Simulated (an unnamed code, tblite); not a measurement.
Cost and result up the ladder for In6Sb5H18⁻, a cluster cut from wurtzite InSb (hydrogen-capped) (29 atoms). Charge -1, multiplicity 1. Geometry: PBE-D4/def2-SVP.

```xyz
29

In   -2.9007    2.0115    0.6914
Sb   -0.6513    2.3356   -1.1130
Sb    0.8802    1.2442    2.9419
In    1.7020    2.4425    0.4456
In   -0.0651    0.8054   -3.5080
Sb    3.2547    0.2306   -0.5734
Sb   -2.4884   -0.7821    1.2427
In   -0.6566   -1.2394    3.3829
In   -2.5142   -2.6811   -0.9293
Sb   -0.1180   -1.7907   -2.2670
In    2.3862   -2.5383   -1.1204
H    -2.4998    2.9475    2.1242
H    -4.3796    2.2456   -0.2173
H    -0.6927    3.9897   -1.6162
H     0.0947    2.5448    3.7516
H     2.2854    1.2964    3.9509
H     2.6704    3.8826    0.6851
H    -1.4067    0.9791   -4.6205
H     1.5915    1.2087   -3.9358
H     3.9712    0.8861   -1.9950
H     4.7270    0.2564    0.3360
H    -3.9616   -1.1490    2.0683
H    -1.3885   -1.0017    4.9572
H     0.5498   -2.4564    3.0414
H    -3.8789   -2.2941   -1.9600
H    -2.2221   -4.2799   -0.2724
H    -0.0834   -2.7982   -3.6708
H     2.2623   -3.1873    0.4971
H     3.5321   -3.1084   -2.3171
```

The unnamed code on 2 threads of AMD EPYC 7R13 on a shared host and a share (18 GiB) of an NVIDIA H100 80GB HBM3; xTB runs through tblite. Times are rough, summed over both states, and most runs start from the orbitals of an earlier one. PBE0-D4/def2-TZVP serves as the yardstick here, not as an exact answer. The other state is a triplet.

In the def2 sets In, Sb take a core potential; there is no spin–orbit coupling. The xTB rows come from tblite. Single mean-field runs in def2-TZVP are fitted with def2-universal-jkfit. HOMO above LUMO, or a gap near zero within one spin, warns that the state may not be the lowest or that an electron is smeared out.

xTB has no spin-polarisation term.

| level | functions | wall time | vertical triplet (eV) | difference from PBE0-D4/def2-TZVP (eV) | remarks |
| --- | --- | --- | --- | --- | --- |
| GFN1-xTB | 135 | – | 2.74 | -1.13 | – |
| GFN2-xTB | 117 | – | 2.80 | -1.08 | – |
| PBE-D4/def2-TZVP (with forces) | 658 | 35 s | 3.36 | -0.52 | HOMO above zero (triplet), gap within one spin near zero (triplet) |
| PBE0-D4/def2-TZVP | 658 | 37 s | 3.87 | 0.00 | – |
